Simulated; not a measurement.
Question: Spin polarisation of the 4f7 shell in Eu+. Start: [Xe] 4f(up 3.5, down 3.5) 6s(up 0.5, down 0.5); electrons of 4f are moved from spin down to spin up, other shells keep equal spins. Calculated with a radial shooting solver on a logarithmic mesh with Libxc functionals: scalar-relativistic Kohn-Sham, PBE, spin-polarised, spherical densities, finite nucleus; Fermi nuclear charge, rms radius of each element as measured or else 0.836 A^(1/3) + 0.57 fm. Estimate the energy gained and the exchange splitting at a moment of 7 Bohr magnetons.

Answer: At moment 7 the spin-polarisation energy is -8.405 eV and the 4f exchange splitting 4.749 eV, that is 0.678 eV per Bohr magneton; E = -I m^2/4 would give I = 0.686 eV.

Cost: of two timed runs behind this, the shorter took 0.36 s of wall time and the longer 0.39 s, on one thread (processor not recorded).
